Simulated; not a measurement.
Basis-set extrapolation for `O=[N+]([O-])c1ccccc1` (PBE0-D4/def2-TZVP geometry, frozen core). Multiplicity 1, RHF reference.

|  | def2-TZVPP | def2-QZVPP |
| --- | --- | --- |
| HF | -434.343748 | -434.362428 |
| MP2 correlation | -1.614386 | -1.725384 |
| CCSD(T) correlation | -1.705194 | not run |

Energies in hartree. Use E(X) = E(∞) + A·exp(−7.88·√X) for Hartree–Fock and E(X) = E(∞) + B·X^(−2.97) for correlation, with X = 3 and 4, and add CCSD(T) minus MP2 of the smaller set to the MP2 limit.

**Question.** What is the CCSD(T) energy at the basis-set limit?

**Answer.** HF limit: -434.362428 + (-0.018680) × 0.13774 = -434.36500. MP2 limit: -1.725384 + (-0.110998) × 0.74074 = -1.80760. Higher-order term: -1.705194 − (-1.614386) = -0.09081. Total: -436.26341 hartree, 5.84 eV below CCSD(T)/def2-TZVPP.

Wall-clock time of a run on this molecule: PBE0-D4/def2-TZVP vibrational analysis, 3.4 min. It ran on one NVIDIA H100 GPU, with 2 threads of AMD EPYC 7R13. Shared host and GPU; development build.
